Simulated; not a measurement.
A set of 12 reactions (group exchange), with CCSD(T)/CBS values in kJ/mol:

| reaction | ΔE |
| --- | --- |
| `[CH3][Zn][CH](F)S` + SiH₄ → `FC([SiH3])S` + `[CH3][ZnH]` | -2.2 |
| `[CH3][Ge]([SH])([Cl])[Cl]` + `C=CC` → `C=CCC` + `[SH][GeH]([Cl])[Cl]` | 53.3 |
| `CS[CH2][SnH3]` + `CCC[SiH2]S` → `S[SiH2][SnH3]` + `CCCCSC` | -9.2 |
| `CC[BH][GeH3]` + `FCS` → `CCBS` + `F[CH2][GeH3]` | -114.4 |
| `FC(F)(F)C1=CC(C(F)(F)F)=[O+][Ga-]([F])([F])[O]1` + `C/C(Cl)=C\Cl` → `FC(F)(F)C1=CC(C(F)(F)F)=[O+][Ga-]([F])([Cl])[O]1` + `C/C(Cl)=C/F` | -6.5 |
| `[SiH3][GaH][SH]` + `O[SiH3]` → `O[SiH2][GaH][SiH3]` + H₂S | 101.9 |
| `[CH3][SnH]([F])[SH]` + `CB[SiH2]C` → `C[SiH2]B(C)C` + `[F][SnH2][SH]` | -6.9 |
| `[AlH2][O][GaH2]` + `[CH3][AlH][O][SiH3]` → `[CH3][AlH][O][SiH2][GaH2]` + `[OH][AlH2]` | 78.2 |
| `FCC(F)F` + GeH₄ → `FC[CH](F)[GeH3]` + H–F | -24.8 |
| `CC(C)(C)[NH][InH2]` + `NN([SiH3])[SiH3]` → `[SiH3][N]([SiH3])[InH2]` + `CC(C)(C)NN` | -42.8 |
| `C[SiH2][SiH]1C=N1` + `NC(O)O` → `N[SiH]1C=N1` + `C[SiH2]C(O)O` | -54.5 |
| `BCC(N)F` + `F[BH][AlH2]` → `NC(F)[B](F)[AlH2]` + `BC` | -63.8 |

Isolated molecules relaxed with PBE0-D4/def2-TZVP; ΔE leaves out vibrations. CCSD(T)/CBS is the MP2 limit (def2-TZVPP, def2-QZVPP) plus CCSD(T) − MP2 in def2-TZVPP, frozen cores. This one scheme is used for every species. Double bonds are as drawn, so ΔE can hold a change between cis and trans. Functionals use def2-TZVPP. B3LYP here is the variant with VWN-RPA as its local correlation; programs differ in this. Elements past krypton have def2 core potentials. For Ga, Ge, In, Sn outer-core shells are correlated without core-valence functions, which leaves a few kJ/mol of doubt a bond. Scalar relativity is left out up to krypton. One conformer a species, not always the lowest. Close contacts that the SMILES don't draw, and that count in the energies: Al···N 2.15 Å in `NC(F)[B](F)[AlH2]`.

(1) Give the mean, mean absolute and largest difference (level minus CCSD(T)/CBS, kJ/mol) for: PBE-D4, PBE0-D4, B3LYP-D4, ωB97M-V, B2PLYP, PBE, HF/def2-TZVPP, SCS-MP2/def2-TZVPP, CCSD(T)/def2-TZVPP, HF/def2-QZVPP, MP2/def2-QZVPP, SCS-MP2/def2-QZVPP, HF/CBS(def2), MP2/CBS(def2). (An estimate is asked.)

The largest T1 diagnostic in the set is 0.016, for `C[SiH2][SiH]1C=N1` (customary mark 0.02).

CCSD(T)/CBS is a level of theory with its own doubt, and the functionals carry their triple-zeta basis error, so these figures describe this set and don't rank the functionals.

## Answers

(1) The calculation gave: 
```
             level  mean  mean absolute  largest
            PBE-D4  -2.3            9.2     20.4
           PBE0-D4  -2.9            8.0     14.9
          B3LYP-D4  -0.3            4.5     14.9
           ωB97M-V  -1.7            4.6     15.8
            B2PLYP   2.0            4.1     15.9
               PBE  -1.2            9.1     21.1
     HF/def2-TZVPP   3.3           12.8     42.0
SCS-MP2/def2-TZVPP   3.3            5.1     17.4
CCSD(T)/def2-TZVPP   1.0            2.8      8.6
     HF/def2-QZVPP   3.5           12.9     42.1
    MP2/def2-QZVPP   1.8            5.0     10.5
SCS-MP2/def2-QZVPP   2.7            4.8     14.8
      HF/CBS(def2)   3.6           12.9     42.1
     MP2/CBS(def2)   1.3            5.2    -10.2
```

Wall times of runs on species here (2 to 18 atoms): PBE-D4/def2-TZVPP single point (48 runs), 0.2 to 13 s each on 2 to 11 threads, plus one NVIDIA H100 GPU for 6 of the runs; B3LYP-D4/def2-TZVPP single point (48 runs), 0.25 to 11 s each on 2 to 11 threads, plus one NVIDIA H100 GPU for 6 of the runs; wB97M-V/def2-TZVPP single point (48 runs), 0.55 to 26 s each on 2 to 11 threads, plus one NVIDIA H100 GPU for 6 of the runs; CCSD(T)/def2-QZVPP single point (10 runs), 0.75 to 33 s each on 2 threads, plus one NVIDIA H100 GPU for 5 of the runs; PBE0-D4/def2-TZVP relaxation (48 runs), 0.6 s to 3.7 min each on 2 to 11 threads, plus one NVIDIA H100 GPU for 8 of the runs; PBE0-D4/def2-TZVP vibrational analysis (31 runs), 1.2 s to 4.3 min each on 2 to 4 threads, plus one NVIDIA H100 GPU for 2 of the runs. They ran on various AMD EPYC, Arm Neoverse and Intel Xeon processors (where recorded). Some hosts and some GPUs were shared, so the times are rough. The program was a development build.
